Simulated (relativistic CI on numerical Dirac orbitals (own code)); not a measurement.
## Sensitivity of the levels of Ts IV to α and to the nuclear radius

Calculated at this level of theory: Dirac-Coulomb-Breit CI, orbitals from a KLI potential per configuration, valence Slater integrals scaled by 0.85, P86 correlation energy added to each configuration, derivatives by finite differences, QED left out (own radial code, finite nucleus).

Configurations in the expansion (outside the closed core [Rn] 5f14 6d10): 7s2.7p2, 7s2.7p.7d, 7s.7p3, 7s2.7p.8s, 7s2.7d2, 7s2.7p.7f, 7s2.6f2, 7s2.7p.8p. Levels of other configurations are missing.

With x = (α/α₀)² − 1 an excitation energy changes as ω = ω₀ + qx; K = 2q/ω₀ is the relative enhancement. Terms are leading LS components, so labels can repeat. The field-shift factor is F = δν/δ⟨r²⟩ for the transition from the lowest level.

Lowest level 7s2.7p2 3P_0.

```
          Level  ω₀ (cm⁻¹)  q (cm⁻¹)  F (GHz/fm²)
   7s2.7p2 3P_1    81505.1    192500         -563
   7s2.7p2 1D_2    86280.8    189600         -551
7s2.7p.8s 3P°_0   165242.3    119600          232
7s2.7p.8s 3P°_1   165690.1    120300          208
   7s2.7p2 3P_2   175465.8    395700        -1160
7s2.7p.7d 1D°_2   177756.7    211300        -1120
7s2.7p.7d 3F°_2   180151.5    201000         -811
7s2.7p.7d 3D°_1   183625.2    188800         -575
   7s2.7p2 1S_0   185669.8    390700        -1130
7s2.7p.7d 3F°_3   187927.3    181900         -353
 7s2.7p.8p 3D_1   193566.0    128600         -162
   7s.7p3 5S°_2   196431.5    234700        -1680
 7s2.7p.8p 3P_0   198239.2    134300         -178
   7s.7p3 3D°_1   204905.2    246300        -2450
 7s2.7p.8p 3P_1   215257.0    167300         -287
 7s2.7p.8p 3D_2   215881.0    167700         -289
 7s2.7p.7f 3G_3   257280.7    172700         -285
 7s2.7p.7f 3D_3   258249.7    173500         -285
7s2.7p.8s 3P°_2   258544.0    330100         -479
 7s2.7p.7f 3F_2   258602.6    175000         -294
 7s2.7p.7f 3G_4   258678.0    173800         -287
7s2.7p.8s 1P°_1   261277.0    332800         -420
   7s.7p3 3D°_2   262142.3    444700        -2920
```

For a near-neutral ion this model can misplace configurations by up to about 10,000 cm⁻¹ (more where the count of f electrons changes) and terms by 10 to 25 % of their spread. Rates follow the energies as ν³ (E1, M1) or ν⁵ (E2), so they and the lifetimes can be off by large factors. The fine structure of a lone outer electron comes out too small, for d and f at times inverted, and misplaced configurations move strength between like terms.

Task: Which transition from the lowest level has the largest |K|?

Result: 7s2.7p2 3P_1 at 81505.1 cm⁻¹, K = 4.72.
